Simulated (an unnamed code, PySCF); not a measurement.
BCl$_{2}$ (SMILES Cl[B]Cl), doublet, geometry from GFN2-xTB. Base run: CASSCF(3,5)/6-31G (PySCF).

Here is a job for PySCF.
```python
from pyscf import gto, scf, mcscf
import numpy

mol = gto.Mole()
mol.atom = '''
    B    -0.010656    0.711357   -0.062668
    Cl    1.485705   -0.084460   -0.014395
    Cl   -1.482571   -0.124763    0.032827
'''
mol.basis = '6-31g'
mol.charge = 0
mol.spin = 1
mol.verbose = 3
mol.build()

mf = scf.ROHF(mol)
mf.kernel()
mc = mcscf.CASSCF(mf, 5, 3)
mc.fix_spin_(ss=0.75)
mc.kernel()
occ = numpy.linalg.eigvalsh(mc.fcisolver.make_rdm1(mc.ci, mc.ncas, mc.nelecas))[::-1]
ss = mc.fcisolver.spin_square(mc.ci, mc.ncas, mc.nelecas)[0]
print('natural occupations', occ.round(4), ' <S^2>', round(ss, 4))
```

Programs used: unnamed code, PySCF; a row that names a program was run with it.

Variants of this job, named by their change:

| change | ΔE vs base (mEh) | natural occupations | <S^2> of the state | outcome |
|---|---|---|---|---|
| base | 0.000 | 1.98 1.00 0.01 0.00 0.00 | 0.75 | converged |
| code = unnamed | -0.056 | - | - | converged |
| conv_tol = 1e-5 | 0.010 | 1.98 1.00 0.01 0.00 0.00 | 0.75 | converged |
| active space = 5 electrons, 4 orbitals | - | - | - | not converged |
| active space = 9 electrons, 7 orbitals | (withheld) | (withheld) | 0.75 | converged |
| fix_spin_ = off | 0.000 | 1.98 1.00 0.01 0.00 0.00 | 0.75 | converged |
| active space = 5 electrons, 6 orbitals | -13.718 | 1.98 1.98 1.00 0.02 0.02 0.00 | 0.75 | converged |
| active space = 7 electrons, 7 orbitals | -24.208 | 1.99 1.98 1.98 1.00 0.02 0.02 0.01 | 0.75 | converged |
| active space = 5 electrons, 5 orbitals | (withheld) | (withheld) | 0.75 | converged |
| orbitals = fixed (CASCI) | 13.162 | 2.00 1.00 0.00 0.00 0.00 | 0.75 | converged |
| code = unnamed; correction = SC-NEVPT2, all electrons | (withheld) | - | - | converged |

Problem. Fill in the missing entries.

Solution. 
- active space = 9 electrons, 7 orbitals, ΔE vs base (mEh): -15.051
- active space = 9 electrons, 7 orbitals, natural occupations: 2.00 2.00 1.98 1.98 1.00 0.02 0.02
- active space = 5 electrons, 5 orbitals, ΔE vs base (mEh): -11.187
- active space = 5 electrons, 5 orbitals, natural occupations: 1.98 1.98 1.00 0.02 0.02
- code = unnamed; correction = SC-NEVPT2, all electrons, ΔE vs base (mEh): -114.3

Active orbitals are taken around the Fermi level unless the row says otherwise; CASSCF can end in different local minima, and two programs can end on different orbitals. State-averaged rows give the lowest state.

Open shells are given as the SCF converged; they aren't shown to be the lowest states, and a large step between rows can be another state.
